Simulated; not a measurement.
Reaction (ligand exchange at the Sn–O bond): `[CH3][SnH]([Cl])[O][SiH3]` + NH₃ → `[CH3][SnH]([NH2])[Cl]` + `O[SiH3]`

Computed with an electronic-structure code on PBE0-D4/def2-TZVP structures; ΔE is electronic, products minus reactants. CCSD(T)/CBS adds triple-zeta CCSD(T) − MP2 to the extrapolated MP2 energy (def2 sets, frozen cores). This one scheme is used for every species. Functionals use def2-TZVPP. B3LYP here is the variant with VWN-RPA as its local correlation; programs differ in this. def2 core potentials past Kr. For Sn outer-core shells are correlated without core-valence functions, which leaves a few kJ/mol of doubt a bond. One conformer a species, not always the lowest.

Is it downhill or uphill in electronic energy at CCSD(T)/CBS, and by how much? (Best estimate.)

The calculation gave: Uphill: ΔE = +52.5 kJ/mol.

What do these levels give: ωB97X-V, B3LYP, BHLYP, HF/def2-TZVPP, HF/def2-QZVPP, MP2/CBS(def2)? (An estimate is asked.)

The program gave: ωB97X-V 50.5, B3LYP 47.9, BHLYP 49.7, HF/def2-TZVPP 53.4, HF/def2-QZVPP 55.1, MP2/CBS(def2) 51.5 kJ/mol.

Largest T1 diagnostic among the species: 0.012.

At CCSD(T), def2-SVP lies +6.7 kJ/mol from the extrapolated value and def2-TZVPP −1.7 kJ/mol. The D4 term adds +5.6 kJ/mol with B3LYP and +3.4 kJ/mol with PBE0; it sums over pairs of atoms, weighted by their polarisabilities, and B3LYP, whose exchange is more repulsive, gets the larger term.

Wall times of runs on species here (4 to 12 atoms): PBE0-D4/def2-TZVPP single point (4 runs), 0.46 to 4.3 s each on 2 to 4 threads, plus one NVIDIA H100 GPU for one of the runs; PBE0-D4/def2-TZVP vibrational analysis (4 runs), 7.5 s to 2.7 min each on 2 to 4 threads, plus one NVIDIA H100 GPU for one of the runs. They ran on AMD EPYC 7R13 or Arm Neoverse V1 (where recorded). Some hosts and some GPUs were shared with other jobs. The program was a development build.
